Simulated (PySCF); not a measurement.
**Two-component Hartree-Fock for Ra⁵³⁺ (radium, charge +53)**

Start: [Ar] 3d10 4s2 4p5; 4p1/2 filled at m_j = -1/2, +1/2; 4p3/2 filled at m_j = -1/2, +1/2, +3/2. Calculated with PySCF 2.14 in an uncontracted even-tempered set (16 s from 8.3 bohr⁻², ratio 2.8; 14 p from 11 bohr⁻², ratio 2.8; 8 d from 19 bohr⁻², ratio 2.8; 4 f from 48 bohr⁻², ratio 3): generalised Hartree-Fock with the X2C-1e Hamiltonian and a Gaussian nucleus; one run each with spin-orbit coupling (SO) switched off, then screened by Boettger's factors.

```tsv
spinor shell	electrons	ε, spin-free (eV)	ε, screened SO (eV)	weight of nominal j (screened SO)	rms radius, screened SO (bohr)
1s1/2	2	-107470.6	-107407.8	1.000	0.0163
2s1/2	2	-22286.9	-22265.5	1.000	0.0660
2p1/2	2	-19275.8	-21529.8	1.000	0.0555
2p3/2	4	-19275.8	-18442.8	1.000	0.0645
3s1/2	2	-7658.5	-7650.2	1.000	0.167
3p1/2	2	-6791.8	-7327.3	1.000	0.158
3p3/2	4	-6791.8	-6586.2	1.000	0.175
3d3/2	4	-5997.7	-6085.7	1.000	0.152
3d5/2	6	-5997.7	-5931.4	1.000	0.156
4s1/2	2	-3596.7	-3593.8	1.000	0.349
4p1/2	2	-3286.6	-3458.6	1.000	0.339
4p3/2	3	-3286.6	-3219.7	1.000	0.361
```

```tsv
quantity	spin-free	screened SO
E (hartree)	-22813.19668	-22877.67698
M_J	3/2	3/2
⟨J²⟩	3.751	3.750
⟨L²⟩	2.000	2.149
⟨S²⟩	0.750	0.899
```

Each row is a mean over spinors that exchange with the open shell spreads, by up to 15.898 eV (4s1/2).

Breit and QED terms are absent; they matter most for the inner s and p1/2 levels.

Densities and radii are taken from the X2C orbitals without a picture-change correction, which distorts them close to the nucleus.

Without spin-orbit coupling the j labels of p, d and f shells carry no meaning; the spin-free column gives the mean over the occupied spinors of each nl shell.
